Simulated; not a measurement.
Values are calculated unless marked as measured or tabulated.
The californium ion Cf+, configuration [Rn] 5f9.5 7s0.5 7p1 (fractional occupations, a model configuration). Level of theory: Dirac Kohn-Sham, PBE, spin-unpolarised, spherical densities, finite nucleus; open shells fill j = l - 1/2 first; Fermi nuclear charge, rms radius 5.84 fm (estimated from 0.836 A^(1/3) + 0.57 fm) (a radial shooting solver on a logarithmic mesh with Libxc functionals).

Normalised radial functions P(r) = r R(r) (large component), r in bohr:

r	7p3/2
0.001371	0.0008
0.001903	0.0015
0.002642	0.0027
0.003667	0.0047
0.005091	0.0080
0.007067	0.0133
0.009811	0.0212
0.01362	0.0319
0.01891	0.0437
0.02625	0.0517
0.03643	0.0464
0.05058	0.0179
0.07021	-0.0315
0.09746	-0.0696
0.1353	-0.0442
0.1878	0.0474
0.2607	0.0980
0.3619	0.0025
0.5024	-0.1329
0.6975	-0.0836
0.9682	0.1318
1.344	0.2435
1.866	0.0927
2.59	-0.2223
3.596	-0.4793
4.991	-0.4984
6.929	-0.3009
9.619	-0.0988
13.35	-0.0148

7p3/2 (empty): eigenvalue -5.779 eV, 5 radial nodes at r = 0.0575, 0.161, 0.364, 0.800, 2.07 bohr, <r> = 4.90 bohr, 90 % of the charge inside 7.08 bohr.

Timing: the calculation behind this needed 0.22 s (wall time) on one thread (processor not recorded).
